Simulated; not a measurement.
Q: The darmstadtium ion Ds5+ is in [Rn] 5f14 6d5. Method: scalar-relativistic Kohn-Sham, BLYP, spin-polarised, spherical densities, finite nucleus; Fermi nuclear charge, rms radius of each element as measured or else 0.836 A^(1/3) + 0.57 fm; computed with a radial shooting solver on a logarithmic mesh with Libxc functionals. Open shells are filled with parallel spins first. One electron is removed from 6d, 6p, 6s, 5f in turn, with full relaxation. Which removal costs least, and what does each cost?

A: 6d 69.194 eV; 6p 118.90 eV; 5f 127.69 eV; 6s 187.36 eV. The 6d electron leaves first.

Time and hardware: 5 timed runs behind this needed 0.33 to 0.36 s of wall time each (median 0.35 s), on one thread (processor not recorded).
